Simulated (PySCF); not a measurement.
Structure elucidation problem

Molecular formula: C₂H₆O₄Si. Simulated spectra:

1H NMR (400 MHz, computed): δ 4.94 (s, 1H), 3.92 (s, 3H), 2.41 (br s, 2H).

13C{1H} NMR (computed): δ 188.9 (C), 51.4 (CH3).

Gas phase, a single conformation, fast rotation and ring inversion assumed for equivalent nuclei, non-relativistic Hamiltonian. GFN2-xTB structure; PBE0/pcSseg-1 with gauge-including orbitals; PySCF 2.14.

Shifts are taken against calculated references (same method and geometry level): 1H (31.72 ppm) and 13C (186.93 ppm) against TMS.

Q: Propose a structure and justify it.

A: 
1. Rings plus π bonds: 1 (no ring in the answer).
2. 2 carbon signals for 2 carbons: no two carbons are equivalent.
3. Carbon types of the structure: 1 × C, 1 × CH3, leaving 3 H on heteroatoms.
4. δC 188.9: carbonyl carbon.
5. δC 51.4: methyl carbon bonded to O; pulled downfield by the heteroatom.
6. δH 4.94: hydrogen on a silicon bonded to C, 2 O.
7. δH 3.92: hydrogen on a methyl carbon bonded to O; its carbon carries O, hence the downfield position.
8. δH 2.41: hydrogen on an oxygen bonded to Si; exchangeable, gas-phase position.

Structure: `COC(=O)[SiH](O)O`.

The data come from this structure; uniqueness wasn't tested.

OH/NH shifts are gas-phase values; hydrogen bonding in solution moves them, usually downfield. Shifts are as computed. Against solution values, carbons near 30 ppm lie about +3 ppm off and those near 130 ppm about +5 ppm. Of 1211 compounds with measured shifts, 218 miss one by over three times the rms of a fit or turn the order of signals round; such compounds aren't used in these exercises. No couplings were computed; multiplicities are counted from neighbouring protons, with m where these are inequivalent, close in shift, in a saturated or five-membered ring or joined by F or P, and br s for small geminal =CH2 splittings.

Cost: the PBE0/pcSseg-1 NMR shielding run behind this (13 atoms in its input) took 19 s (wall time) on one thread of Arm Neoverse V2, with a peak memory of 0.72 GiB. The host was shared with other jobs.
